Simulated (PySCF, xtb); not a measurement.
In(F)2(OH)(OH2) (F₂H₃InO₂), SMILES O.[F][In]([F])[OH] (of its parts, which are bonded in the computed structure), neutral, multiplicity 1. The values are those of a single conformer.

Harmonic wavenumbers (cm⁻¹) from GFN2-xTB run with xtb 6.7.1 at its own minimum, in rising order: 54, 89, 97, 115, 152, 191, 230, 269, 319, 362, 440, 476, 552, 769, 1429, 3459, 3495, 3647.

Task: What does r2SCAN-D4/def2-SVP (PySCF) give at its own minimum? (The exact figures need the calculation; the answer reports its results.)

Result: 56, 101, 104, 119, 185, 203, 315, 347, 542, 563, 598, 630, 747, 824, 1603, 3572, 3823, 3832. Paired by order, the mean absolute difference is 112 cm⁻¹ and the zero-point energies are 23.1 and 26.0 kcal/mol.
